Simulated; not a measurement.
Input (CCSDT/def2-SVP):

Input:
```yaml
crystal:
  periodic: [false, false, false]
  atoms:
    - {symbol: Be, position_ang: [-0.40049805, -0.18242811, 0.08419416]}
    - {symbol: H, position_ang: [1.01339414, 0.07642723, 0.21699993]}
    - {symbol: H, position_ang: [0.58859805, 0.65328523, -0.55377658]}
basis:
  gaussian:
    orbitals: def2-SVP
magnetization: {spin_polarized: true, initial_magnetization: 2}
correlation: {method: ccsdt, electrons: outside_noble_gas}
```

End of the output:

```
reference -425.52077322 eV, -15.6375999877 hartree; 3, 1 occupied and 15, 17 virtual orbitals, 377 factors
second order -0.97548756 eV of doubles, -0.00000000 eV of singles
coupled cluster: 0.05 GiB planned
cycle   1  -1.19594074 eV  change   -2.2e-1 eV  update   3.8e-2
cycle   2  -1.30619592 eV  change   -1.1e-1 eV  update   1.6e-2
cycle   3  -1.31427726 eV  change   -8.1e-3 eV  update   4.9e-3
cycle   4  -1.31420467 eV  change    7.3e-5 eV  update   1.2e-3
cycle   5  -1.31377694 eV  change    4.3e-4 eV  update   4.0e-4
cycle   6  -1.31394275 eV  change   -1.7e-4 eV  update   1.6e-4
cycle   7  -1.31398307 eV  change   -4.0e-5 eV  update   5.4e-5
cycle   8  -1.31396573 eV  change    1.7e-5 eV  update   1.2e-5
cycle   9  -1.31396714 eV  change   -1.4e-6 eV  update   3.9e-6
cycle  10  -1.31396797 eV  change   -8.3e-7 eV  update   1.3e-6
cycle  11  -1.31396789 eV  change    8.1e-8 eV  update   4.5e-7
Total energy: -426.83474111 eV, -15.6858874169 hartree
```
